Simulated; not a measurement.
Reactions of F$_{2}$GeH$_{4}$OSi, SMILES `F[SiH](F)[O][GeH3]`.

Computed with an electronic-structure code on PBE0-D4/def2-TZVP structures; ΔE is electronic, products minus reactants. CCSD(T)/CBS is the MP2 limit (def2-TZVPP, def2-QZVPP) plus CCSD(T) − MP2 in def2-TZVPP, frozen cores. This one scheme is used for every species, atoms too. Functionals use def2-TZVPP. No spin–orbit coupling; open shells (•) take unrestricted orbitals. Spin–orbit coupling would lower the free atoms: a little for F, O, Si; clearly for Ge. Bonds to Ge are less sure, by a few kJ/mol each and by 10 to 20 or more in all where they break to atoms, as the def2 sets lack core-valence functions. Scalar relativity is left out up to krypton. One conformer a species, not always the lowest.

```tsv
reaction	B2PLYP (kJ/mol)	CCSD(T)/CBS(def2) (kJ/mol)
`F[SiH](F)[O][GeH3]` + `[GeH3][CH]1CO1` → `F[SiH](F)[GeH3]` + `[GeH3][O]C1CO1`	171	175
`F[SiH](F)[O][GeH3]` + `C=C(F)F` → `FC(F)=[CH][GeH3]` + `O[SiH](F)F`	51	46
`F[SiH](F)[O][GeH3]` → 2 F• + Ge• + 4 H• + O• + Si•	3237	3303
`F[SiH](F)[O][GeH3]` + `N[SiH2]F` → `F[SiH2]N[SiH](F)F` + `[OH][GeH3]`	67	64
`F[SiH](F)[O][GeH3]` → `O[SiH](F)F` + `[GeH2]`	204	209
`F[SiH](F)[O][GeH3]` → `[F][GeH]([F])[O][SiH3]`	171	178
`F[SiH](F)[O][GeH3]` + `C=C[SiH2]O` → `C=C[SiH2]O[SiH](F)F` + `[OH][GeH3]`	1	-1
`F[SiH](F)[O][GeH3]` + H₂ → `F[SiH2][O][GeH3]` + H–F	148	145
`F[SiH](F)[O][GeH3]` + `NC=O` → `O=C[NH][GeH3]` + `O[SiH](F)F`	28	22
`F[SiH](F)[O][GeH3]` + `CCN` → `C[SiH](F)F` + `NC[O][GeH3]`	145	149
```

Largest T1 diagnostic: 0.016, for `NC=O`.

Wall times of runs on species here (2 to 13 atoms): PBE0-D4/def2-TZVPP single point (22 runs), 0.05 to 5.5 s each on 2 to 4 threads, plus one NVIDIA H100 GPU for one of the runs; PBE0-D4/def2-TZVP vibrational analysis (16 runs), 0.15 s to 4 min each on 2 to 4 threads. They ran on various AMD EPYC, Arm Neoverse and Intel Xeon processors (where recorded). Some hosts and some GPUs were shared, so the times are rough. The program was a development build.
